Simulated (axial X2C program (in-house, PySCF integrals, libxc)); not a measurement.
**SgSH: the levels of the configuration d4 s1 p(π)0**

Calculated with an in-house all-electron X2C program for linear molecules (integrals from PySCF): two-component X2C with atomic mean-field Coulomb and Gaunt terms, basis Sg dyall-v3z, S dyall-av3z, H dyall-v3z (cores contracted in-house). Orbitals come from Hartree–Fock averaged over the configuration Sg d4 s1 p(π)0; CI then distributes these electrons over the d, s, p(π) shells of Sg.

Sg–S–H held linear, bonds 2.399 and 1.340 Å (the second held) (near the minimum of the configuration average).

Lowest levels of this model:

| Ω | energy (cm⁻¹) | g∥ | μ (D) | configuration |
| --- | --- | --- | --- | --- |
| 1/2 | 0 | 0.96 | -0.32 | 58% d4 s1 + 35% d3 s2 |
| 3/2 | 2502 | 1.81 | -0.05 | 52% d4 s1 + 42% d3 s2 |
| 1/2 | 3764 | 2.25 | -0.02 | 74% d4 s1 + 18% d3 s2 |
| 1/2 | 4797 | 2.56 | -0.36 | 67% d4 s1 + 26% d3 s2 |
| 3/2 | 5758 | 4.63 | -0.49 | 81% d4 s1 + 11% d3 s2 |
| 1/2 | 6291 | 0.38 | -0.45 | 64% d4 s1 + 28% d3 s2 |
| 3/2 | 6511 | 3.96 | 0.00 | 55% d4 s1 + 38% d3 s2 |
| 5/2 | 6906 | 5.40 | -0.37 | 61% d4 s1 + 32% d3 s2 |
| 3/2 | 8643 | 4.53 | -0.37 | 79% d4 s1 + 16% d3 s2 |
| 5/2 | 8999 | 7.86 | -0.62 | 71% d4 s1 + 14% d3 s2 |
| 7/2 | 9255 | 8.61 | -0.48 | 68% d4 s1 + 25% d3 s2 |
| 5/2 | 9826 | 6.99 | -0.77 | 66% d4 s1 + 26% d3 s2 |
| 9/2 | 10435 | 10.78 | -0.39 | 66% d4 s1 + 27% d3 s2 |
| 7/2 | 11220 | 9.09 | -0.61 | 76% d4 s1 + 19% d3 s2 |
| 5/2 | 11447 | 6.37 | -0.62 | 64% d4 s1 + 27% d3 s2 |
| 7/2 | 13081 | 10.08 | -0.67 | 78% d4 s1 + 18% d3 s2 |
| 7/2 | 16713 | 7.49 | -0.55 | 63% d4 s1 + 26% d3 s2 |
| 9/2 | 16800 | 10.82 | -0.23 | 69% d4 s1 + 26% d3 s2 |
| 9/2 | 21432 | 11.89 | -0.30 | 71% d4 s1 + 25% d3 s2 |
| 11/2 | 23640 | 12.02 | -0.81 | 60% d4 s1 + 32% d3 s2 |
| 9/2 | 23715 | 9.75 | -0.44 | 84% d4 s1 + 12% d3 s2 |

g∥ is the magnitude of 2⟨Lz + ge Sz⟩ for the +Ω component. μ is positive if the H end is positive.

**Question.** From Ω and g∥ of the lowest level, whose 2⟨Lz + ge Sz⟩ is positive, find ⟨Sz⟩ and ⟨Lz⟩ (ge = 2.0023).

**Answer.** Ω = ⟨Lz⟩ + ⟨Sz⟩ = 1/2 and ⟨Lz⟩ + ge⟨Sz⟩ = 0.480, so ⟨Sz⟩ = -0.02 and ⟨Lz⟩ = 0.52.

Occupations of the active spinors in the lowest level by ω, shell by shell in order of energy: -5/2: 0.06; -3/2: 0.86 0.07 0.00; -1/2: 0.53 0.07 0.44 0.01; 1/2: 0.88 0.19 0.84 0.02; 3/2: 0.92 0.05 0.00; 5/2: 0.06. The leading determinant has weight 0.39 among 649.

This point took 6.7 s on 1 thread of Arm Neoverse V1 (shared host).

There is no dynamic correlation: spin–orbit spacings and, for f shells, spacings inside one term are the most reliable numbers, splittings between terms come out too wide, and energies between configurations are not reliable, so the lowest level need not be the ground state of the molecule. For d shells the ligand-field splittings (σ, π, δ) and their order can be off by a thousand cm⁻¹ or more. At most 4 roots were kept for each Ω > 0 (twice that for Ω = 0) within 3.2 eV of the lowest, so higher up levels can be missing between those listed; levels with Ω > 0 are doubly degenerate and listed once, Ω = 0 levels singly. Some active spinors are only partly of the character that their shell is named for, so the shell names and counts are nominal. States that fill the shells left empty in the average are placed too high. Along the bond the averaged SCF switches between close solutions, so this one may not be the lowest. The molecule was held linear; bending was not examined. Hydrosulfides and their kin are strongly bent in nature, so this linear model does not describe the real molecule.
